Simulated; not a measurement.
Species: C$_{4}$H$_{9}$O, net charge 0, doublet state. It need not be the lowest isomer of its formula. 
Coordinates optimised at B3LYP-D3(BJ)/def2-TZVP:
SMILES: C(C)C([CH2])O
```xyz
14

C      1.6947     0.8120    -0.4399
C      0.5805    -0.1282    -0.1642
C     -0.7969     0.4951    -0.4065
C     -1.9429    -0.4922    -0.2229
O      0.6900    -0.6796     1.1588
H      1.5462     1.7056    -1.0304
H      2.6965     0.5570    -0.1217
H      0.6737    -1.0125    -0.8115
H     -0.9165     1.3456     0.2737
H     -0.8111     0.9058    -1.4209
H     -1.9274    -0.9207     0.7792
H     -2.9083    -0.0066    -0.3740
H     -1.8674    -1.3156    -0.9373
H      0.7815     0.0587     1.7735
```
Charge 0, spin multiplicity 2.

Basis-set convergence of Hartree-Fock and MP2 correlation energies (hartree) with the program. Correlated levels leave the core frozen unless marked. Open shells are spin-unrestricted. Spin-orbit coupling is left out. No relativistic terms.

```tsv
basis	functions	E(HF)	E(corr, MP2)
cc-pVDZ	115	-231.53966	-0.73488
cc-pVTZ	276	-231.60857	-0.91307
cc-pVQZ	545	-231.62464	-0.97454
```

Extrapolating the two largest sets (X = 3 and 4) as X^-3: E(corr) = (64·(-0.97454) - 27·(-0.91307))/37 = -1.0194 Eh, an estimate of the basis-set limit. The largest set recovers 95.6 % of it, the smallest 72.1 %.
